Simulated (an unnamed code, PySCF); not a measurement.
Energy difference R1 → P1 + 0.5 P2, each structure at its B3LYP-D3(BJ)/def2-TZVP stationary point, reached from a drawn start (curvature not checked).
R1: C3H9Al (SMILES [CH3][Al]([CH3])[CH3]), charge 0, multiplicity 1.
P1: C2H6Al (SMILES [CH3][Al][CH3]), charge 0, multiplicity 2.
P2: C2H6 (SMILES CC), charge 0, multiplicity 1.

P less R. No zero-point or thermal terms; singlets are restricted closed shells; open shells are unrestricted.

Cores are frozen in the correlated methods. CBS(a, b) extrapolates the correlation energy as X⁻³ and adds the Hartree–Fock energy of set b.

Run with the unnamed code; PySCF for the D3/D4 terms. Each number belongs to the level named beside it.

PBE/def2-TZVPPD gives 32.98 kcal/mol for the reaction energy.

Question: Where do these levels fall relative to PBE: PBE-D3(BJ)/def2-TZVPPD, r2SCAN/def2-TZVPPD, B3LYP/def2-TZVPPD, wB97M-V/def2-TZVPPD, B2PLYP/def2-TZVPPD, MP2/CBS(aug-cc-pV(T+d)Z, aug-cc-pV(Q+d)Z), MP2/CBS(aug-cc-pV(T+d)Z, aug-cc-pV(Q+d)Z) + ΔCCSD(T)/aug-cc-pV(T+d)Z.

Answer: PBE-D3(BJ)/def2-TZVPPD 0.56; r2SCAN/def2-TZVPPD 1.46; B3LYP/def2-TZVPPD 0.97; wB97M-V/def2-TZVPPD 6.17; B2PLYP/def2-TZVPPD 2.48; MP2/CBS(aug-cc-pV(T+d)Z, aug-cc-pV(Q+d)Z) 5.26; MP2/CBS(aug-cc-pV(T+d)Z, aug-cc-pV(Q+d)Z) + ΔCCSD(T)/aug-cc-pV(T+d)Z 4.92 kcal/mol. 7 of 7 lie above PBE; the widest gap is to wB97M-V/def2-TZVPPD.
